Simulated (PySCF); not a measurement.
Order these species by their calculated properties.

Species are written as SMILES; each is one conformer at its optimised geometry, gas phase, non-relativistic unless stated; the electronic structure was computed with PySCF and density fitting.

Dipoles, sizes and rotational constants follow the conformer. The torsions of the flexible species, by atom-mapped SMILES:
- `[CH2:1]=[CH:2][CH2:3][p:4]1[cH:5][cH:6][c:7]([O:8][CH3:9])[cH:10]1`: C1–C2–C3–P4 109°, C2–C3–P4–C5 -77°, C6–C7–O8–C9 180°
- `[F:1][c:2]1[cH:3][cH:4][cH:5][c:6](-[n:7]2[n:8][cH:9][cH:10][n:11]2)[cH:12]1`: C5–C6–N7–N8 180°
- `[CH2:1]=[C:2]([CH3:3])[P@@H+:4]1[CH2:5][C@@H:6]1[CH3:7]`: C1–C2–P4–C5 -170°
- `[CH3:1][CH2:2][S:3](=[O:4])(=[O:5])[CH2:6]/[CH:7]=[N:8]\[CH3:9]`: C1–C2–S3–O4 62°, C2–S3–C6–C7 -59°, S3–C6–C7–N8 108°
- `[CH3:1][CH2:2][C:3]1=[CH:4][Si@H:5]([CH3:6])[CH:7]=[CH:8][O:9]1`: C1–C2–C3–C4 104°
- `[O:1]=[CH:2][C:3]1=[C:4]([CH2:5][CH2:6][OH:7])[SiH2:8][SiH2:9]1`: O1–C2–C3–C4 -178°, C3–C4–C5–C6 -121°, C4–C5–C6–O7 179°, H–O7–C6–C5 60°
- `[CH3:1][CH2:2][CH2:3][Si@H:4]([CH2:5][CH3:6])[CH2:7][Cl:8]`: C1–C2–C3–Si4 179°, C2–C3–Si4–C5 176°, C3–Si4–C5–C6 62°, C3–Si4–C7–Cl8 56°
- `[CH3:1][S:2][C:3]1([Si:4]([CH3:5])([NH2:6])[NH2:7])[CH2:8][CH2:9]1`: C1–S2–C3–Si4 88°, S2–C3–Si4–C5 -162°, H–N6–Si4–C3 62°, H–N6–Si4–C3 -166°, H–N7–Si4–C3 78°, H–N7–Si4–C3 -58°
- `[CH2:1]=[P@@:2]1([c:3]2[cH:4][cH:5][cH:6][o:7]2)[CH2:8][C@H:9]1[CH3:10]`: C1–P2–C3–C4 178°

The conformers of `CC[P@@]1(=S)C=C(F)CC1` aren't listed.

Task: Rank by smallest rotational constant, lowest first (GFN2-xTB).
A. `[C-]#[N+]CC#C`
B. `[P@@H+]1(C(C)=C)C[C@@H]1C`
C. `C=CCp1ccc(OC)c1`
D. `Fc1cccc(-n2nccn2)c1`

Result: D (0.480 GHz), C (0.561 GHz), B (1.335 GHz), A (2.825 GHz).

Task: Rank by dipole moment, lowest first (PBE0/pcSseg-1 at GFN2-xTB geometries).
A. `O=CC1=C(CCO)[SiH2][SiH2]1`
B. `[C-]#[N+]CC#C`
C. `Fc1cccc(-n2nccn2)c1`
D. `CCS(=O)(=O)C/C=N\C`
E. `C(p1ccc(OC)c1)C=C`
F. `CCC1=C[Si@H](C)C=CO1`

Result: F (0.76 D), E (1.57 D), C (1.77 D), B (3.50 D), A (3.67 D), D (4.00 D).

Task: By how much do the two ends of that ranking differ?

Result: By 3.24 D, between `CCS(=O)(=O)C/C=N\C` and `CCC1=C[Si@H](C)C=CO1`.

Task: Rank by HOMO–LUMO gap, highest first (PBE0/pcSseg-1 at GFN2-xTB geometries).
A. `CSC1([Si](C)(N)N)CC1`
B. `CCC[Si@H](CC)CCl`
C. `FC1=CC(N2N=CC=N2)=CC=C1`
D. `CCC1=C[Si@H](C)C=CO1`
E. `CC[P@@]1(=S)C=C(F)CC1`
F. `[C-]#[N+]CC#C`
G. `C=C(C)[P@@H+]1C[C@@H]1C`

Result: F (8.66 eV), B (8.43 eV), A (7.09 eV), G (6.62 eV), D (6.44 eV), E (5.88 eV), C (5.61 eV).

Task: Rank by HOMO energy, highest first (PBE0/pcSseg-1 at GFN2-xTB geometries).
A. `CC[P@@]1(=S)C=C(F)CC1`
B. `Fc1cccc(-n2nccn2)c1`
C. `C=[P@@]1(c2ccco2)C[C@H]1C`
D. `CCS(=O)(=O)C/C=N\C`
E. `C=CCP1C=CC(OC)=C1`
F. `CCC[Si@H](CC)CCl`
G. `CSC1([Si](C)(N)N)CC1`
H. `[C-]#[N+]CC#C`

Result: C (-5.67 eV), G (-6.05 eV), E (-6.26 eV), A (-6.39 eV), B (-7.04 eV), D (-7.41 eV), F (-7.79 eV), H (-8.51 eV).

Task: By how much do the two ends of that ranking differ?

Result: By 2.84 eV, between `C=[P@@]1(c2ccco2)C[C@H]1C` and `[C-]#[N+]CC#C`.

Time and hardware: 11 timed runs behind this (PBE0/pcSseg-1 NMR shielding; inputs of 8 to 23 atoms) took 5.7 s to 1.9 min of wall time each (median 89 s), on one thread of various Arm Neoverse and Intel Xeon processors (where recorded). Some hosts were shared with other jobs.
